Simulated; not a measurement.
## Si14H20 rod of 2 cages (charge 0, multiplicity 1)

Level of theory: the program with PBE-D3(BJ)/def2-SVP.

```json
{
 "HOMO": "-6.34 eV",
 "dipole_moment": "0.00 D",
 "LUMO": "-1.91 eV",
 "HOMO–LUMO gap": "4.43 eV",
 "vertical ionisation energy (Delta-SCF)": "7.99 eV",
 "total_energy": "-4061.7653 Ha",
 "cost": "about 60 core-minutes (a rough figure)"
}
```

Bonds (Å): Si1–Si2 2.355, Si1–Si3 2.355, Si1–Si4 2.356, Si1–H15 1.511, Si2–Si5 2.356, Si2–Si7 2.355, Si2–H16 1.511, Si3–Si6 2.356, Si3–Si8 2.355, Si3–H17 1.511, Si4–Si9 2.356, Si4–H18 1.509, Si4–H19 1.509, Si5–Si10 2.356, Si5–H20 1.509, Si5–H21 1.509, Si6–Si10 2.356, Si6–H22 1.509, Si6–H23 1.509, Si7–Si11 2.355, Si7–Si12 2.356, Si7–H24 1.511, Si8–Si11 2.355, Si8–Si13 2.356, Si8–H25 1.511, Si9–Si12 2.356, Si9–Si13 2.356, Si9–H26 1.511, Si10–Si14 2.356, Si10–H27 1.511, Si11–Si14 2.356, Si11–H28 1.511, Si12–H29 1.509, Si12–H30 1.509, Si13–H31 1.509, Si13–H32 1.509, Si14–H33 1.509, Si14–H34 1.509. Angles (°): Si2–Si1–Si3 109.3, Si2–Si1–Si4 109.7, Si2–Si1–H15 109.0, Si3–Si1–Si4 109.7, Si3–Si1–H15 109.0, Si4–Si1–H15 110.1, Si1–Si2–Si5 109.7, Si1–Si2–Si7 109.3, Si1–Si2–H16 109.0, Si5–Si2–Si7 109.7, Si5–Si2–H16 110.1, Si7–Si2–H16 109.0, Si1–Si3–Si6 109.7, Si1–Si3–Si8 109.3, Si1–Si3–H17 109.0, Si6–Si3–Si8 109.7, Si6–Si3–H17 110.1, Si8–Si3–H17 109.0, Si1–Si4–Si9 109.4, Si1–Si4–H18 109.8, Si1–Si4–H19 109.8, Si9–Si4–H18 109.7, Si9–Si4–H19 109.7, H18–Si4–H19 108.3, Si2–Si5–Si10 109.4, Si2–Si5–H20 109.8, Si2–Si5–H21 109.8, Si10–Si5–H20 109.7, Si10–Si5–H21 109.7, H20–Si5–H21 108.3, Si3–Si6–Si10 109.4, Si3–Si6–H22 109.8, Si3–Si6–H23 109.8, Si10–Si6–H22 109.7, Si10–Si6–H23 109.7, H22–Si6–H23 108.3, Si2–Si7–Si11 109.3, Si2–Si7–Si12 109.7, Si2–Si7–H24 109.0, Si11–Si7–Si12 109.7, Si11–Si7–H24 109.0, Si12–Si7–H24 110.1, Si3–Si8–Si11 109.3, Si3–Si8–Si13 109.7, Si3–Si8–H25 109.0, Si11–Si8–Si13 109.7, Si11–Si8–H25 109.0, Si13–Si8–H25 110.1, Si4–Si9–Si12 109.5, Si4–Si9–Si13 109.5, Si4–Si9–H26 109.5, Si12–Si9–Si13 109.5, Si12–Si9–H26 109.5, Si13–Si9–H26 109.5, Si5–Si10–Si6 109.5, Si5–Si10–Si14 109.5, Si5–Si10–H27 109.5, Si6–Si10–Si14 109.5, Si6–Si10–H27 109.5, Si14–Si10–H27 109.5, Si7–Si11–Si8 109.3, Si7–Si11–Si14 109.7, Si7–Si11–H28 109.0, Si8–Si11–Si14 109.7, Si8–Si11–H28 109.0, Si14–Si11–H28 110.1, Si7–Si12–Si9 109.4, Si7–Si12–H29 109.8, Si7–Si12–H30 109.8, Si9–Si12–H29 109.7, Si9–Si12–H30 109.7, H29–Si12–H30 108.3, Si8–Si13–Si9 109.4, Si8–Si13–H31 109.8, Si8–Si13–H32 109.8, Si9–Si13–H31 109.7, Si9–Si13–H32 109.7, H31–Si13–H32 108.3, Si10–Si14–Si11 109.4, Si10–Si14–H33 109.7, Si10–Si14–H34 109.7, Si11–Si14–H33 109.8, Si11–Si14–H34 109.8, H33–Si14–H34 108.3.
